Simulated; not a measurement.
Reactions of `C=CCN[SiH2]Cl`.

Computed with an electronic-structure code on PBE0-D4/def2-TZVP structures; ΔE is electronic, products minus reactants. CCSD(T)/CBS adds triple-zeta CCSD(T) − MP2 to the extrapolated MP2 energy (def2 sets, frozen cores). This one scheme is used for every species. For Ge outer-core shells are correlated without core-valence functions, which leaves a few kJ/mol of doubt a bond. Scalar relativity is left out up to krypton. Each species was taken in one conformer, which may not be the lowest.

Problem. Order these by ΔE at CCSD(T)/CBS, lowest first. (Best estimate.)
A. `C=CCN[SiH2]Cl` + SiH₄ → `[SiH3]CN[SiH2]Cl` + `C=C`
B. `C=CCN[SiH2]Cl` + `BCC[SiH3]` → `[SiH3]CC[SiH2]Cl` + `BNCC=C`
C. `C=CCN[SiH2]Cl` + `N[SiH3]` → `C=CN[SiH3]` + `CN[SiH2]Cl`
D. `C=CCN[SiH2]Cl` + `[NH2][GeH2][Cl]` → `Cl[SiH2][NH][GeH2][Cl]` + `C=CCN`

Solution. B (-87.4 kJ/mol), A (-7.4 kJ/mol), D (+4.5 kJ/mol), C (+16.3 kJ/mol).

Largest T1 diagnostic: 0.012, for `BNCC=C`.

Wall-clock times of runs on species here: PBE0-D4/def2-TZVP vibrational analysis (8 runs), 9 s to 2.8 min each. They ran on 2 to 4 threads of various AMD EPYC and Arm Neoverse processors (where recorded), plus one NVIDIA H100 GPU for one of the runs. Some shared hosts and GPUs; development build.
